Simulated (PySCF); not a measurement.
## What settings do to a single point of [Pb(OH)]+

The sound run of [Pb(OH)]+ (singlet) uses PySCF 2.14.0, RKS r2SCAN, Pb def2-SVP with ECP60, O def2-SVP, H def2-SVP; non-relativistic Hamiltonian with scalar-relativistic core potentials where named; density fitting; no spin-orbit coupling, grid (50, 194), threshold 1e-8 Eh and 55 cycles, at the relaxed geometry:

```xyz
3

Pb   -0.0291    0.0000   -0.0841
O     0.0917    0.0000    1.9071
H     0.2827    0.0000    2.8570
```

There Pb1 has a Mulliken charge of 1.24 e and the dipole about the centre of mass is 0.36 D. Each run below changes one thing and starts from free metal ions and neutral atoms unless it says otherwise; with 55 cycles, smearing, a level shift and second-order steps follow where DIIS fails, and their cycles count. Energy shifts count from the sound run.

| change | outcome | cycles | energy shift (eV) | largest force component (eV/Å) | charge on Pb1 (e) | dipole about the centre of mass (D) |
| --- | --- | --- | --- | --- | --- | --- |
| start from the bare core Hamiltonian, limit 92 cycles | converged | 12 | 0.0000 | 0.01 | 1.24 | 0.36 |

**Question.** One further run converged with energy shift (eV) 37.48, largest force component (eV/Å) 25.04, charge on Pb1 (e) 0.15, dipole about the centre of mass (D) 4.65. Which change was it?
A. spin (2S) set to 8, limit 89 cycles
B. grid (30, 86)
C. all coordinates × 1.05

**Answer.** A.

**Question.** And the other changes listed?

**Answer.** 
| change | outcome | cycles | energy shift (eV) | largest force component (eV/Å) | charge on Pb1 (e) | dipole about the centre of mass (D) |
| --- | --- | --- | --- | --- | --- | --- |
| grid (30, 86) | converged | 12 | 0.18 | 0.31 | 1.24 | 0.36 |
| all coordinates × 1.05 | converged | 12 | 0.17 | 2.10 | 1.23 | 0.59 |

Unsound on purpose, so not properties of the compound: spin (2S) set to 8, limit 89 cycles.

Forces carry noise of the integration grid, about 0.01 to 0.03 eV/Å.

No frequency check is given that shows the relaxed geometry to be a minimum.

Run times: 6 timed runs behind this (inputs of 3 atoms) took 0.8 to 8.3 s of wall time each (median 1.1 s), on 2 threads of Arm Neoverse V1. The hosts were shared with other jobs, which can slow a run.
